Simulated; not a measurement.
Cost and result for the atomization energy of C₃H₁₀Si₂, SMILES `C[SiH]1C[SiH2]C1` (15 atoms, 15 bonds).

```xyz
15

C    -0.456   -1.204    1.863
Si    0.313    0.053    0.715
C    -0.878    1.195   -0.217
Si    0.171    0.861   -1.755
C     1.022   -0.604   -0.915
H    -0.940   -0.711    2.710
H    -1.210   -1.797    1.339
H     0.302   -1.887    2.254
H     1.338    0.851    1.447
H    -0.988    2.224    0.121
H    -1.872    0.748   -0.309
H    -0.579    0.553   -3.005
H     1.121    1.972   -2.036
H     0.556   -1.552   -1.201
H     2.102   -0.703   -1.013
```

Charge 0, multiplicity 1. Geometry: relaxed with PBE0-D4/def2-TZVP. Program: an electronic-structure code. All runs use 4 threads of an AMD EPYC 7B13 on a shared host. Times are those of one run each, without the atoms' runs, and a repeat can differ threefold. Electronic energies, without spin–orbit coupling; frozen cores. CCSD(T)/CBS adds CCSD(T) − MP2 in def2-TZVPP to the MP2 limit, and its time is that of the two runs behind it. T1 = 0.010. B3LYP takes the VWN-RPA correlation (the form of Gaussian; ORCA's B3LYP/G).

CCSD(T)/CBS is a level of theory with its own doubt, some kJ/mol a heavy atom from the limit and from the frozen cores, so smaller differences don't rank the functionals.

```tsv
level	functions	wall time
PBE-D4/def2-TZVPP (with forces)	317	3 s
PBE0-D4/def2-TZVPP	317	3.7 s
r2SCAN-D4/def2-TZVPP (with forces)	317	5.5 s
B3LYP-D4/def2-TZVPP (with forces)	317	6.5 s
B2PLYP/def2-TZVPP	317	7 s
ωB97X-V/def2-TZVPP	317	8.5 s
ωB97M-V/def2-TZVPP (with forces)	317	13 s
MP2/def2-QZVPP	611	30 s
CCSD(T)/def2-TZVPP	317	9.5 min
CCSD(T)/CBS(def2)	–	10 min
```

Task: What atomization energy does each give, and how far from CCSD(T)/CBS? (Best estimate.)

Result: Computed: 
| level | atomization (kcal/mol) | difference from CCSD(T)/CBS | per bond |
| --- | --- | --- | --- |
| PBE-D4/def2-TZVPP (with forces) | 1324.1 | 9.0 | 0.6 |
| PBE0-D4/def2-TZVPP | 1317.1 | 2.0 | 0.1 |
| r2SCAN-D4/def2-TZVPP (with forces) | 1318.7 | 3.6 | 0.2 |
| B3LYP-D4/def2-TZVPP (with forces) | 1313.1 | -2.0 | -0.1 |
| B2PLYP/def2-TZVPP | 1298.5 | -16.6 | -1.1 |
| ωB97X-V/def2-TZVPP | 1321.3 | 6.2 | 0.4 |
| ωB97M-V/def2-TZVPP (with forces) | 1319.5 | 4.4 | 0.3 |
| MP2/def2-QZVPP | 1310.0 | -5.1 | -0.3 |
| CCSD(T)/def2-TZVPP | 1285.0 | -30.1 | -2.0 |
| CCSD(T)/CBS(def2) | 1315.1 | 0.0 | 0.0 |

The D4 term adds +13.7 kcal/mol with B3LYP and +7.2 kcal/mol with PBE0; it sums over pairs of atoms, weighted by their polarisabilities, and B3LYP, whose exchange is more repulsive, gets the larger term. From PBE to PBE0 (25 % exact exchange), in def2-TZVPP and without D4, the atomization energy moves by −5.7 kcal/mol: exact exchange takes away binding that semilocal exchange gives to molecules. In def2-TZVPP, CCSD(T) changes the Hartree–Fock value by +282.6 kcal/mol (the triples alone add +14.4 kcal/mol) and MP2 changes it by +289.8 kcal/mol; breaking electron pairs costs correlation energy, which Hartree–Fock lacks.
